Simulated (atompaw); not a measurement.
**What one change does to a pseudopotential (francium, PAW (atompaw))**

atompaw 4.2.0.5 input, output lines left out:

```
Fr 87
LDA-PW scalarrelativistic loggrid 2001 logderivrange -2 5 176
7 7 6 4 0 0
7 0 0.5
7 1 0.5
6 2 0
0 0 0
c
c
c
c
c
c
v
c
c
c
c
c
v
c
c
c
v
c
2
3.00 2.20 2.90 2.05
y
1.85
n
y
0.35
n
y
2
n
custom polynom vanderbiltortho besselshape
bessel
3.00
3.00
3.00
3.00
3.00
3.00
```

Change: local potential bessel scheme, radius 1.48 bohr.

Cutoffs: the cutoffs (Ry, on a coarse ladder) from which the occupation-weighted sum of valence levels, in a spherical-Bessel basis at the reference potential, stays within 10 and 1 mRy of its value at 400 Ry; they do not see the model core or the augmentation charge, which bear on the density cutoff.

What does the change do?

Both files are so soft that the ladder of cutoffs tells neither apart; both files keep a bound ghost (p, s); the range in which the s phases agree narrows (upper end at the end of the scan → 3.7).

| quantity | base | changed |
| --- | --- | --- |
| cutoff, loose | 6 Ry | 6 Ry |
| cutoff, tight | 6 Ry | 6 Ry |
| bound ghosts | s, p | s, p |
| s: phases at 3.00 bohr within 0.05 rad from the reference energy up to (Ry; the scan ends near 5) | to the end of the scan | 3.7 |
| p: phases at 3.00 bohr within 0.05 rad from the reference energy up to (Ry; the scan ends near 5) | to the end of the scan | to the end of the scan |
| d: phases at 3.00 bohr within 0.05 rad from the reference energy up to (Ry; the scan ends near 5) | 4.2 | 4.0 |
| lowest overlap eigenvalue by channel | s 0.48, p 0.86, d 0.87 | s 0.37, p 0.79, d 0.84 |

 A true bound ghost makes a file unfit for plane-wave use even where its test errors are small: the radial tests pick states by their node count and pass the ghost by. The cutoffs see the waves, projectors and local potential, not the compensation charge or the core.

Cost: of two timed runs behind this, the shorter needed 13 s of wall time and the longer 14 s, on one thread (processor not recorded).
